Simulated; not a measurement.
`C[SiH2]N[SiH2]O` + H–F → `O[SiH2]N[SiH2]F` + CH₄  (ligand exchange at the Si–C bond)

Computed with an electronic-structure code on PBE0-D4/def2-TZVP structures; ΔE is electronic, products minus reactants. CBS: MP2 limit from def2 TZ/QZ plus the TZ coupled-cluster correction, frozen cores. This one scheme is used for every species. Functionals use def2-TZVPP. Each species was taken in one conformer, which may not be the lowest.

CCSD(T)/CBS gives -37.2 kcal/mol.

**Question.** Another level gave -36.6 kcal/mol. Which?
A. r2SCAN0-D4/def2-TZVPP
B. HF/def2-TZVPP
C. revPBE/def2-TZVPP
D. B2PLYP/def2-TZVPP

**Answer.** C. revPBE -36.6, B2PLYP -39.7, r2SCAN0-D4 -38.1, HF/def2-TZVPP -43.0 kcal/mol.

Largest T1 diagnostic among the species: 0.012.

The D4 term adds +1.6 kcal/mol with B3LYP and +0.9 kcal/mol with PBE0; it sums over pairs of atoms, weighted by their polarisabilities, and B3LYP, whose exchange is more repulsive, gets the larger term. In def2-TZVPP, CCSD(T) changes the Hartree–Fock value by +5.6 kcal/mol (the triples alone add +0.6 kcal/mol) and MP2 changes it by +5.5 kcal/mol.

CCSD(T)/CBS has its own doubt, a few kJ/mol and more with outer-core shells, so smaller differences from it don't rank the levels.

B3LYP here is the variant with VWN-RPA as its local correlation; programs differ in this.

Wall times of runs on species here (2 to 14 atoms): PBE0-D4/def2-TZVPP single point (4 runs), 0.15 to 4.6 s each; CCSD(T)/def2-TZVPP single point (4 runs), 0.25 s to 16 min each. They ran on 2 to 4 threads of Arm Neoverse V1 or Arm Neoverse V2 (where recorded). Some hosts were shared, and the program was a development build.
